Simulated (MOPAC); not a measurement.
MOPAC input (AM1):

```
AM1 FORCE THERMO(298,298) PRECISE LET GEO-OK AUX(PRECISION=9) THREADS=1
CsF

Cs    0.00000000 1    0.00000000 1   -0.30430778 1
F     0.00000000 1    0.00000000 1    2.03211243 1
```

From the last part of the output:

```
     F    2   0.339380   0.339398

          HEAT OF FORMATION =     -40.686453 KCALS/MOLE

          ZERO POINT ENERGY       0.266 KCAL/MOL

           NORMAL COORDINATE ANALYSIS (Total motion = 1 Angstrom)

   Root No.       1

                 1 Sig

                 186.2

           1   -0.1251
           2    0.0000
           3    0.0000
           4    0.8749
           5   -0.0000
           6   -0.0000

           MASS-WEIGHTED COORDINATE ANALYSIS (NORMAL COORDINATES)

   Root No.       1

                 1 Sig

                 186.2

           1   -0.3537
           2    0.0000
           3    0.0000
           4    0.9354
           5   -0.0000
           6   -0.0000

          DESCRIPTION OF VIBRATIONS

 VIBRATION          1    1Sig        ATOM PAIR     ENERGY CONTRIBUTION    RADIAL
 FREQUENCY           186.15         Cs1 -- F 2        +100.0% (100.0%)    100.0%
 TRANSITION DIPOLE   2.6664
 TRAVEL (Ang.)       0.1476
 REDUCED MASS       16.6223
 EFFECTIVE MASS     27.6195
 FORCE CONSTANT      0.3394

      SYMMETRY NUMBER FOR POINT-GROUP C*v =  1

          SYSTEM IS A GROUND STATE

 CsF

          MOLECULE IS LINEAR

          THERE ARE  1 GENUINE VIBRATIONS IN THIS SYSTEM
          THIS THERMODYNAMICS CALCULATION IS LIMITED TO
          MOLECULES WHICH HAVE NO INTERNAL ROTATIONS

                    CALCULATED THERMODYNAMIC PROPERTIES
                                          *
   TEMP. (K)   PARTITION FUNCTION   H.O.F.    ENTHALPY  HEAT CAPACITY ENTROPY
                                   KCAL/MOL   CAL/MOLE    CAL/K/MOL  CAL/K/MOL

 298.00  VIB.     0.1687D+01                   365.4035     1.8587     2.2649
         ROT.     0.1115D+04                   592.1869     1.9872    15.9304
         INT.     0.1880D+04                   957.5903     3.8459    18.1952
         TRA.     0.1810D+28                  1480.4672     4.9680    40.9620
         TOT.                      -40.686    2438.0575     8.8139    59.1572

   *: NOTE: HEATS OF FORMATION ARE RELATIVE TO THE
            ELEMENTS IN THEIR STANDARD STATE AT 298K
              (=  Standard Enthalpy of Formation).

            Hvib:  Zero-point energy is not included.
                   frequencies of less than zero cm-1 are not included.
            Hrot = (3/2)RT
            Htra = (3/2)RT + pV = (5/2)RT

            Heat capacity is Cp, not Cv

          For more information, see: HTTP://OpenMOPAC.net/Manual/thermochemistry.html

           FORCE CONSTANT IN CARTESIAN COORDINATES (Millidynes/A)

    ATOM   CHEMICAL       X               Y               Z
   NUMBER   SYMBOL  FORCE CONSTANT  FORCE CONSTANT  FORCE CONSTANT

      1      Cs        0.339380        0.000008        0.000008
      2       F        0.339380        0.000008        0.000008

 **********************
 *                    *
 * JOB ENDED NORMALLY *
 *                    *
 **********************

 == MOPAC DONE ==
```
